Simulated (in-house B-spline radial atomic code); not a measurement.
The outermost shell (largest non-relativistic mean radius) with and without relativity; Dirac values are averaged over j. Computed with an all-electron radial atomic-structure program (B-spline basis): non-relativistic Hartree-Fock and Dirac-Hartree-Fock, averages of the configuration (point nuclei without relativity, finite nuclei with it).

For ions that NIST doesn't list, the configuration is carried over from the isoelectronic series.

```tsv
ion	configuration	outermost shell	radius non-relativistic (bohr)	radius Dirac (bohr)	radius change (%)	level non-relativistic (eV)	level Dirac (eV)	spin-orbit splitting (eV)
S+	[Ne] 3s2 3p3	3p	1.9033	1.9028	-0.029851	-21.984	-21.971	0.10086
Ni+	[Ar] 3d9	3d	1.0329	1.0384	0.53507	-20.933	-20.752	0.28089
Pd+	[Kr] 4d9	4d	1.426	1.4398	0.9641	-21.012	-20.625	0.54706
Sn+	[Kr] 4d10 5s2 5p1	5p	2.9727	2.9437	-0.97456	-13.810	-13.832	0.5219
I+	[Kr] 4d10 5s2 5p4	5p	2.3614	2.3364	-1.0555	-19.461	-19.529	1.2136
Hf+	[Xe] 4f14 5d1 6s2	6s	3.5096	3.263	-7.027	-12.526	-13.573	-
Os+	[Xe] 4f14 5d6 6s1	6s	3.2576	2.9125	-10.594	-13.402	-15.419	-
Tl+	[Xe] 4f14 5d10 6s2	6s	2.8097	2.472	-12.02	-15.942	-18.763	-
Pa+	[Rn] 5f2 7s2	7s	4.3992	3.9416	-10.401	-9.950	-11.175	-
Cf+	[Rn] 5f10 7s1	7s	4.4677	3.7971	-15.01	-9.553	-11.321	-
Db+	[Rn] 5f14 6d2 7s2	7s	3.6822	3.0106	-18.24	-12.017	-15.317	-
Mc+	[Rn] 5f14 6d10 7s2 7p2	7p	3.1891	2.9603	-7.1752	-13.797	-14.864	6.7978
```

Timing: 24 timed runs behind this needed 0.05 to 3.2 s of wall time each (median 0.64 s), on one thread (processor not recorded).
